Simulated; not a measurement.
Species: C6H11 (charge -1, singlet). It need not be the lowest isomer of its formula. Whether it binds its extra electron was not tested at this geometry. 
Coordinates optimised at B3LYP-D3(BJ)/def2-TZVP:
```xyz
17

C      2.1660    -1.0252    -0.3100
C      1.5928    -0.2870     0.7189
C      0.3712     0.3685     0.8050
C     -0.6150     0.3897    -0.3207
C     -1.6548     1.4995    -0.1448
C     -1.3290    -0.9637    -0.5223
H      3.1727    -1.4146    -0.2154
H      1.6659    -1.1882    -1.2585
H      2.2114    -0.2034     1.6176
H      0.1101     0.8986     1.7157
H     -0.0753     0.5894    -1.2656
H     -2.3922     1.5080    -0.9557
H     -2.1972     1.3576     0.7972
H     -1.1718     2.4795    -0.1035
H     -1.9358    -0.9831    -1.4408
H     -0.5898    -1.7643    -0.5772
H     -1.9855    -1.1704     0.3297
```
Charge -1, spin multiplicity 1.

Basis-set convergence of Hartree-Fock and CCSD(T) correlation energies (hartree) with the program. Cores are frozen in the correlated levels unless marked. No spin-orbit coupling. No relativistic terms.

```tsv
basis	functions	E(HF)	E(corr, CCSD(T))
aug-cc-pVDZ	237	-233.55678	-1.01260
aug-cc-pVTZ	529	…	…
```

**Question.** Complete the blanks.

**Answer.** 
- aug-cc-pVTZ, E(HF): -233.61336
- aug-cc-pVTZ, E(corr, CCSD(T)): -1.17791
